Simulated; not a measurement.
The numbers below are computed, except where a source is named.
All-electron atom: Yb+ in [Xe] 4f14 6s1. Level of theory: Dirac Kohn-Sham, PBE, spin-unpolarised, spherical densities, point nucleus; speed of light set to 1370.36 atomic units (10 times the physical value, a model run) (a radial shooting solver on a logarithmic mesh with Libxc functionals).

Radial electron density D(r) = 4 pi r^2 rho(r):

r (bohr),D(r) (e/bohr)
0.002119,10.34
0.002896,17.30
0.003956,27.82
0.005361,41.99
0.007324,59.65
0.01001,77.03
0.01356,88.01
0.01853,88.50
0.02531,82.23
0.0343,84.50
0.04686,104.9
0.06402,122.7
0.08676,111.8
0.1185,97.62
0.1619,110.0
0.2195,96.08
0.2998,58.02
0.4096,62.22
0.5551,59.05
0.7584,30.35
1.036,15.36
1.404,9.555
1.918,3.902
2.621,1.049
3.552,0.4200
4.852,0.1835
6.629,0.03637
8.984,0.002393

D(r) has 4 maxima, at r = 0.0160, 0.0666, 0.174, 0.469 bohr, and minima at 0.0285, 0.118, 0.333 bohr, inside which lie 1.96, 11.47, 30.00 electrons.

The run behind this needed 0.24 s (wall time) on one thread of Arm Neoverse N1. The host was shared, so the time is rough.
